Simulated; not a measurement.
Consider the formal exchange of groups at a C–Si bond: `[SiH3]CBS` + ethane → `CCCBS` + SiH₄.

Gas-phase electronic energies from the program, PBE0-D4/def2-TZVP geometries. CBS: MP2 limit from def2 TZ/QZ plus the TZ coupled-cluster correction, frozen cores. This one scheme is used for every species. DFT in def2-TZVPP. B3LYP here is the variant with VWN-RPA as its local correlation; programs differ in this. Each species was taken in one conformer, which may not be the lowest.

`[SiH3]CBS`:

```xyz
11

Si    1.180   -0.607    0.689
C    -0.351    0.489    0.561
B    -1.271   -0.053   -0.558
S    -1.211    0.452   -2.266
H     2.002   -0.475   -0.542
H     2.000   -0.195    1.860
H     0.794   -2.033    0.856
H     0.011    1.507    0.387
H    -0.836    0.445    1.541
H    -2.066   -0.923   -0.352
H    -0.253    1.393   -2.176
```

`CC`:

Z-matrix (Å, degrees):
```
C
C 1 1.519
H 1 1.093 2 111.4
H 1 1.093 2 111.4 3 120.0
H 1 1.093 2 111.4 3 -120.0
H 2 1.093 1 111.4 3 180.0
H 2 1.093 1 111.4 3 -60.0
H 2 1.093 1 111.4 3 60.0
```

`CCCBS`:

Z-matrix (Å, degrees):
```
C
C 1 1.520
H 1 1.093 2 111.6
H 1 1.092 2 111.6 3 -120.8
H 1 1.094 2 110.7 3 119.4
C 2 1.523 1 112.8 3 -58.1
H 2 1.097 1 109.9 3 65.0
H 2 1.095 1 109.0 3 180.0
B 6 1.562 2 120.1 1 72.2
H 6 1.099 2 110.0 1 -53.9
H 6 1.102 2 110.2 1 -167.3
S 9 1.779 6 127.2 2 12.8
H 9 1.197 6 120.2 2 -170.3
H 12 1.345 9 99.6 6 -2.6
```

SiH₄:

Cartesian coordinates in Å:
```
Si 0.000 0.000 0.000
H 1.470 -0.199 -0.052
H -0.671 -1.313 0.170
H -0.459 0.630 -1.263
H -0.340 0.882 1.145
```

| level | ΔE (kJ/mol) | difference from CCSD(T)/CBS |
| --- | --- | --- |
| PBE-D4 | 57.3 | 1.8 |
| r2SCAN-D4 | 59.6 | 4.1 |
| PBE0-D4 | 57.6 | 2.1 |
| B3LYP-D4 | 56.7 | 1.2 |
| ωB97X-V | 53.7 | -1.8 |
| ωB97M-V | 56.4 | 0.9 |
| B2PLYP | 58.5 | 3.0 |
| PBE | 59.6 | 4.1 |
| r2SCAN | 60.5 | 5.0 |
| PBE0 | 59.5 | 4.0 |
| B3LYP | 59.9 | 4.4 |
| HF/def2-TZVPP | 57.6 | 2.1 |
| MP2/def2-TZVPP | 56.7 | 1.2 |
| SCS-MP2/def2-TZVPP | 55.2 | -0.3 |
| CCSD/def2-TZVPP | 54.3 | -1.2 |
| CCSD(T)/def2-TZVPP | 54.0 | -1.5 |
| HF/def2-QZVPP | 57.8 | 2.3 |
| MP2/def2-QZVPP | 57.7 | 2.2 |
| SCS-MP2/def2-QZVPP | 56.2 | 0.7 |
| HF/CBS(def2) | 57.9 | 2.4 |
| MP2/CBS(def2) | 58.3 | 2.8 |
| CCSD/CBS(def2) | 55.9 | 0.4 |
| CCSD(T)/CBS | 55.5 | 0 |

Largest T1 diagnostic among the species: 0.013.

The D4 term adds −3.1 kJ/mol with B3LYP and −1.9 kJ/mol with PBE0; it sums over pairs of atoms, weighted by their polarisabilities, and B3LYP, whose exchange is more repulsive, gets the larger term.

CCSD(T)/CBS has its own doubt, a few kJ/mol and more with outer-core shells, so smaller differences from it don't rank the levels.

Wall times of runs on species here (5 to 14 atoms): PBE-D4/def2-TZVPP single point (4 runs), 0.6 to 4.2 s each on 2 to 4 threads; PBE0-D4/def2-TZVPP single point (4 runs), 0.45 to 4.9 s each on 2 to 4 threads; r2SCAN-D4/def2-TZVPP single point (4 runs), 1.1 to 8 s each on 2 to 4 threads; PBE0-D4/def2-TZVP vibrational analysis (3 runs), 9 s to 3.5 min each on 2 threads; MP2/def2-QZVPP single point (2 runs), 34 s each on 2 to 4 threads; CCSD(T)/def2-QZVPP single point (2 runs), 12 s to 4.8 min each on 2 threads. The processor was Arm Neoverse V1 (where recorded). Some hosts were shared, so the times are rough. The program was a development build.
